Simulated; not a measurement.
Consider the substitution at a C–C bond: `CCCC(C(C)=O)C(C)=O` + `BO` → `BOCCC` + `CC(=O)CC(C)=O`.

Program: an electronic-structure code. Geometries: PBE0-D4/def2-TZVP. ΔE: electronic, gas phase. CCSD(T)/CBS adds triple-zeta CCSD(T) − MP2 to the extrapolated MP2 energy (def2 sets, frozen cores). This one scheme is used for every species. Functionals use def2-TZVPP. One conformer a species, not always the lowest.

Question: Is it downhill or uphill in electronic energy at CCSD(T)/CBS, and by how much? (An estimate is asked.)

Answer: The calculation gave: Uphill: ΔE = +0.43 eV.

Question: What do these levels give: PBE-D4, r2SCAN, PBE0, CCSD/def2-TZVPP, CCSD(T)/def2-TZVPP, SCS-MP2/def2-QZVPP? (Best estimate.)

Answer: Computed: PBE-D4 0.34, r2SCAN 0.31, PBE0 0.28, CCSD/def2-TZVPP 0.40, CCSD(T)/def2-TZVPP 0.43, SCS-MP2/def2-QZVPP 0.42 eV.

Largest T1 diagnostic among the species: 0.015.

The D4 term adds +0.16 eV with B3LYP and +0.10 eV with PBE0; it sums over pairs of atoms, weighted by their polarisabilities, and B3LYP, whose exchange is more repulsive, gets the larger term. In def2-TZVPP, CCSD(T) changes the Hartree–Fock value by +0.30 eV (the triples alone add +0.04 eV) and MP2 changes it by +0.39 eV.

B3LYP here is the variant with VWN-RPA as its local correlation; programs differ in this.

Wall times of runs on species here: CCSD(T)/def2-TZVPP single point (4 runs), 2.5 s to 3.1 min each. They ran on 2 to 4 threads of AMD EPYC 7R13 or Arm Neoverse V2 (where recorded), plus one NVIDIA H100 GPU for 2 of the runs. Some shared hosts and GPUs; development build.
